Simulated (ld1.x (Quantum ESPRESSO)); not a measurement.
**PW91 TM dataset for europium, fully relativistic all-electron reference.**

* Element: europium
* Generator: ld1.x (Quantum ESPRESSO) 7.5
* Type: norm-conserving Troullier–Martins (Kleinman–Bylander form)
* Functional: PW91
* Relativity: fully relativistic
* Frozen core: [Xe]
* Valence charge: 9
* Reference configuration: 4f7 5d0 6s2 6p0
* Partial waves: 6s (bound): rc 3.60 bohr; 6p (bound, empty): rc 3.25 bohr; 5d (bound, empty): rc 3.25 bohr; 4f (bound): rc 1.35 bohr
* Local potential: all-electron potential smoothed inside 1.10 bohr (lloc = -2)
* Core correction: Bessel-smoothed model core inside 0.80 bohr

Open shells are filled in proportion to 2j + 1 (rel_dist='average').

All-electron outer shells of the reference configuration (PW91, scalar-relativistic, ld1.x):

```csv
shell,level (eV),outermost node (bohr),outermost maximum (bohr)
5s,-44.72,0.67,1.23
5p,-23.82,0.72,1.41
6s,-3.66,1.67,3.60
4f,-2.77,–,0.60
5d,-1.60,0.82,2.16
6p,-1.23,2.02,4.93
```

Question: Estimate the cutoffs (Ry, on a coarse ladder) from which the occupation-weighted sum of valence levels, in a spherical-Bessel basis at the reference potential, stays within 10 and 1 mRy of its value at 400 Ry.

Answer: 200 Ry and over 300 Ry.

Question: What does a ghost test show?

Answer: Ghost states, extra bound levels that the all-electron valence spectrum of the same l lacks: s at -169.3 eV, p1/2 at -68.8 eV, p3/2 at -54.6 eV, s at -2.69 eV. A true bound ghost makes a file unfit for plane-wave use.

Question: Which valence shell sets the plane-wave cutoff?

Answer: 4f: its level needs 230 Ry to come within 1 mRy, against 8 Ry for 6s.

Its largest configuration-test error is -6200 meV (4f5 5d0 6s0 6p0), which is poor. 3 of 7 tests not solved or not reliable. Not counted: 4f7 5d0 6s1 6p0 (solver errors, printed error -2.8 eV); 4f7 5d0 6s1 6p1 (solver errors, printed error -735 eV); 4f7 5d0 6s1.5 6p0 (solver errors, printed error -700 eV).

The run behind this needed 4.9 s on one thread (processor not recorded).
